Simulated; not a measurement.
Reactions of `C[CH](C)[AlH][SH]`.

Gas-phase electronic energies from the program, PBE0-D4/def2-TZVP geometries. CBS: MP2 limit from def2 TZ/QZ plus the TZ coupled-cluster correction, frozen cores. This one scheme is used for every species. For Ga outer-core shells are correlated without core-valence functions, which leaves a few kJ/mol of doubt a bond. Scalar relativity is left out up to krypton. One conformer a species, not always the lowest.

| reaction | HF/CBS(def2) (kJ/mol) |
| --- | --- |
| `C[CH](C)[AlH][SH]` + `[OH][GaH][F]` → `CC(C)[O][GaH][F]` + `[AlH2][SH]` | 29 |
| `C[CH](C)[AlH][SH]` + `CBNC[SiH3]` → `[SiH3]C[NH][AlH][SH]` + `CBC(C)C` | 34 |
| `C[CH](C)[AlH][SH]` + `CO[Si](F)(S)Cl` → `CO[Si](F)(Cl)SC` + `C[CH2][AlH][SH]` | 0 |
| `C[CH](C)[AlH][SH]` + H₂S → `[SH][AlH][SH]` + `CCC` | -152 |
| `C[CH](C)[AlH][SH]` + `OC1=CC1` → `COC1=CC1` + `C[CH2][AlH][SH]` | 14 |
| `C[CH](C)[AlH][SH]` + `O[SiH](F)[SiH3]` → `CO[SiH](F)[SiH3]` + `C[CH2][AlH][SH]` | 28 |
| `C[CH](C)[AlH][SH]` + `CC(C)(C)N` → `CC(C)NC(C)(C)C` + `[AlH2][SH]` | 50 |
| `C[CH](C)[AlH][SH]` + `CC(=O)O[SiH3]` → `[SiH3][AlH][SH]` + `CC(=O)OC(C)C` | 111 |
| `C[CH](C)[AlH][SH]` + `CN(C)[Si]F` → `C[N](C)[AlH][SH]` + `CC(C)[Si]F` | 38 |
| `C[CH](C)[AlH][SH]` + `F[SiH2][SiH2]S` → `C[SiH](F)[SiH2]S` + `C[CH2][AlH][SH]` | -58 |

**Question.** Give the CCSD(T)/CBS values in the same order. (An estimate is asked.)

**Answer.** Computed: 45, 43, 3, -136, 30, 46, 50, 109, 42, -59 kJ/mol.

Largest T1 diagnostic: 0.015, for `[OH][GaH][F]`.

Wall-clock times of runs on species here (3 to 25 atoms): PBE0-D4/def2-TZVP relaxation (27 runs), 0.6 s to 7.6 min each on 2 to 6 threads, plus one NVIDIA H100 GPU for 7 of the runs; PBE0-D4/def2-TZVP vibrational analysis (17 runs), 2.9 s to 6.4 min each on 2 to 4 threads, plus one NVIDIA H100 GPU for one of the runs. They ran on various AMD EPYC, Arm Neoverse and Intel Xeon processors (where recorded). Some hosts and some GPUs were shared with other jobs. The program was a development build.
